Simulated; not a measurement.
Reactions of CH8InNSi2, SMILES `[InH2][CH2]N1[SiH2][SiH2]1`.

Computed with an electronic-structure code on PBE0-D4/def2-TZVP structures; ΔE is electronic, products minus reactants. CCSD(T)/CBS is the MP2 limit (def2-TZVPP, def2-QZVPP) plus CCSD(T) − MP2 in def2-TZVPP, frozen cores. This one scheme is used for every species. DFT in def2-TZVPP. B3LYP here is the variant with VWN-RPA as its local correlation; programs differ in this. def2 core potentials past Kr. For In, Se outer-core shells are correlated without core-valence functions, which leaves a few kJ/mol of doubt a bond. Scalar relativity is left out up to krypton. One conformer a species, not always the lowest. Close contacts that the SMILES don't draw, and that count in the energies: In···N 2.39 Å in `N[SiH2][NH][InH2]`.

```json
{"reaction": "`[InH2][CH2]N1[SiH2][SiH2]1` + H₂Se → `[SeH][InH2]` + `CN1[SiH2][SiH2]1`", "B3LYP-D4 (kcal/mol)": "-36.8", "B97M-V (kcal/mol)": "-37.4", "MP2/CBS(def2) (kcal/mol)": "-36.5", "CCSD(T)/CBS(def2) (kcal/mol)": "-36.4"}
{"reaction": "`[InH2][CH2]N1[SiH2][SiH2]1` + `C[SeH]` → `C[Se][InH2]` + `CN1[SiH2][SiH2]1`", "B3LYP-D4 (kcal/mol)": "-35.3", "B97M-V (kcal/mol)": "-35.7", "MP2/CBS(def2) (kcal/mol)": "-35.3", "CCSD(T)/CBS(def2) (kcal/mol)": "-35.1"}
{"reaction": "`[InH2][CH2]N1[SiH2][SiH2]1` + `N[SiH2]N` → `N[SiH2][NH][InH2]` + `CN1[SiH2][SiH2]1`", "B3LYP-D4 (kcal/mol)": "-18.5", "B97M-V (kcal/mol)": "-21.6", "MP2/CBS(def2) (kcal/mol)": "-21.5", "CCSD(T)/CBS(def2) (kcal/mol)": "-21.8"}
{"reaction": "`[InH2][CH2]N1[SiH2][SiH2]1` + ethanol → `CC[O][InH2]` + `CN1[SiH2][SiH2]1`", "B3LYP-D4 (kcal/mol)": "-16.3", "B97M-V (kcal/mol)": "-18.4", "MP2/CBS(def2) (kcal/mol)": "-15.2", "CCSD(T)/CBS(def2) (kcal/mol)": "-15.9"}
```

Largest T1 diagnostic: 0.016, for `CC[O][InH2]`.

Wall times of runs on species here (3 to 13 atoms): PBE0-D4/def2-TZVPP single point (10 runs), 0.56 to 14 s each on 2 to 4 threads, plus one NVIDIA H100 GPU for one of the runs; PBE0-D4/def2-TZVP vibrational analysis (10 runs), 4.5 s to 7.5 min each on 2 to 4 threads, plus one NVIDIA H100 GPU for one of the runs. They ran on various AMD EPYC and Arm Neoverse processors (where recorded). Some hosts and some GPUs were shared, so the times are rough. The program was a development build.
